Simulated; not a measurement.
Other settings, tried on In(NCMe)H3 (C₂H₆InN).

```yaml
crystal:
  periodic: [false, false, false]
  atoms:
    - {symbol: In, position_ang: [0.000521, 0.005050, -2.691257]}
    - {symbol: N, position_ang: [-0.009236, 0.000206, -0.254404]}
    - {symbol: C, position_ang: [-0.004856, -0.001568, 0.911909]}
    - {symbol: C, position_ang: [0.000935, -0.004391, 2.363918]}
    - {symbol: H, position_ang: [-1.037335, -0.038935, 2.749527]}
    - {symbol: H, position_ang: [0.493228, 0.912274, 2.745088]}
    - {symbol: H, position_ang: [0.551744, -0.888800, 2.741217]}
    - {symbol: H, position_ang: [1.745531, 0.006692, -2.844170]}
    - {symbol: H, position_ang: [-0.871415, 1.515031, -2.857773]}
    - {symbol: H, position_ang: [-0.869118, -1.505548, -2.864054]}
basis:
  gaussian: {orbitals: def2-mTZVP}
hamiltonian: {xc: {name: r2SCAN0}}
scf: {omitted_lower_state_checks: [starts]}
output: {forces: true}
```

```sh
$ dft run in.yaml --threads 4 --pin off --events-out ev --progress --plain --max-ram 3916MiB
```

Output, abridged:

```
Functional definition: r2SCAN0
1160 factors; integrals over basis functions are off by at most 1.1e-3 eV
mean field evaluation 1: about -8829.0509 eV, gradient 4.6e1 eV
mean field evaluation 2: about -8825.5806 eV, gradient 6.1e1 eV
mean field evaluation 4: about -8833.4928 eV, gradient 1.9e0 eV
mean field evaluation 8: about -8833.6784 eV, gradient 1.5e-1 eV
mean field evaluation 16: about -8833.6785 eV, gradient 3.5e-5 eV
mean field -8833.67850785 eV, -324.6316974813 hartree, gradient 3.5e-5 eV, S^2 0.000000; 0 other end points of the search recorded, 0 dependent functions left out
reference -8833.67852492 eV, -324.6316981083 hartree; 23, 23 occupied and 88, 88 virtual orbitals, 1160 factors
Total energy: -8833.67852492 eV, -324.6316981083 hartree
Atom 0 at     0.000521     0.005050    -2.691257 Å, force     0.000453    -0.000039     0.017497 eV/Å
Atom 1 at    -0.009236     0.000206    -0.254404 Å, force     0.011059    -0.003310     2.788696 eV/Å
Atom 2 at    -0.004856    -0.001568     0.911909 Å, force    -0.009120     0.001910    -2.397642 eV/Å
Atom 3 at     0.000935    -0.004391     2.363918 Å, force     0.002048    -0.000241     0.410923 eV/Å
Atom 4 at    -1.037335    -0.038935     2.749527 Å, force     0.663031     0.022105    -0.292011 eV/Å
Atom 5 at     0.493228     0.912274     2.745088 Å, force    -0.314902    -0.585511    -0.288985 eV/Å
Atom 6 at     0.551744    -0.888800     2.741217 Å, force    -0.352322     0.565157    -0.286397 eV/Å
Atom 7 at     1.745531     0.006692    -2.844170 Å, force    -0.250660    -0.000226     0.013328 eV/Å
Atom 8 at    -0.871415     1.515031    -2.857773 Å, force     0.125378    -0.216999     0.016802 eV/Å
Atom 9 at    -0.869118    -1.505548    -2.864054 Å, force     0.125034     0.217155     0.017789 eV/Å
Dipole moment:     0.001026    -0.002798     1.519563 e Å
Checks for a lower state left out: starts
```

Run time 3.1 s (4 threads of Arm Neoverse V1 on a shared host).

In the def2 sets In takes a core potential; there is no spin–orbit coupling.
